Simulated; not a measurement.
Computed with an electronic-structure code on PBE0-D4/def2-TZVP structures; ΔE is electronic, products minus reactants. CCSD(T)/CBS is the MP2 limit (def2-TZVPP, def2-QZVPP) plus CCSD(T) − MP2 in def2-TZVPP, frozen cores. DFT in def2-TZVPP. B3LYP here is the variant with VWN-RPA as its local correlation; programs differ in this. For Ga outer-core shells are correlated without core-valence functions, which leaves a few kJ/mol of doubt a bond. Scalar relativity is left out up to krypton. One conformer a species, not always the lowest.

Consider the redistribution: `[NH2][GaH][CH2][SiH3]` + `[F][GaH][SH]` → `[SiH3][CH2][GaH2]` + `[NH2][Ga]([F])[SH]`.

Q: Is it downhill or uphill in electronic energy at CCSD(T)/CBS, and by how much? (Best estimate.)

A: Computed: Uphill: ΔE = +21.3 kJ/mol.

Q: What do these levels give: PBE-D4, PBE0-D4, PBE, B3LYP, HF/def2-TZVPP, SCS-MP2/def2-TZVPP, CCSD/def2-TZVPP, CCSD(T)/def2-TZVPP, MP2/def2-QZVPP, HF/CBS(def2), MP2/CBS(def2), CCSD/CBS(def2)? (Estimate.)

A: Computed: PBE-D4 24.6, PBE0-D4 20.5, PBE 23.7, B3LYP 21.2, HF/def2-TZVPP 11.9, SCS-MP2/def2-TZVPP 18.1, CCSD/def2-TZVPP 17.8, CCSD(T)/def2-TZVPP 19.3, MP2/def2-QZVPP 20.3, HF/CBS(def2) 12.1, MP2/CBS(def2) 21.1, CCSD/CBS(def2) 19.8 kJ/mol.

Largest T1 diagnostic among the species: 0.014.

In def2-TZVPP, CCSD(T) changes the Hartree–Fock value by +7.4 kJ/mol (the triples alone add +1.5 kJ/mol) and MP2 changes it by +7.2 kJ/mol. From PBE to PBE0 (25 % exact exchange), in def2-TZVPP and without D4, ΔE moves by −4.0 kJ/mol.

Wall-clock times of runs on species here (5 to 12 atoms): PBE-D4/def2-TZVPP single point (4 runs), 3 to 4.1 s each; PBE0-D4/def2-TZVP vibrational analysis (3 runs), 77 s to 3.2 min each. They ran on 2 to 4 threads of AMD EPYC 7R13 or Arm Neoverse V1 (where recorded). Some hosts were shared with other jobs. The program was a development build.
